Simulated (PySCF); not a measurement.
Here is a job for PySCF.
```python
from pyscf import gto, scf, dft

mol = gto.M(
    atom='''
O    -1.39321454    0.52551246    0.02865993
Se    0.01391937   -0.27854277   -0.02333375
O     1.33405721    0.65829433    0.07050850
''',
    basis='6-311g**',
    spin=2,
    verbose=4,
)

mf = dft.UKS(mol)
mf.xc = 'pbe0'
mf.kernel()
```

Task: What Mulliken (on the basis functions themselves) charges in atom order does PBE0/6-311G** run with PySCF give?

Result: O1 -0.38, Se2 0.76, O3 -0.38

Task: Estimate the number of basis functions that PBE0/6-311G** returns for this input.

Result: 80

Task: Give the total energy at the level PBE0/6-311G**.

Result: -2551.3931 Eh

Task: What is the computed nuclear repulsion energy (PBE0/6-311G**)?

Result: 189.9375 Eh

The energy and charges belong to the triplet that `spin=2` sets, an excited state: the ground state of SeO2 is a closed-shell singlet.
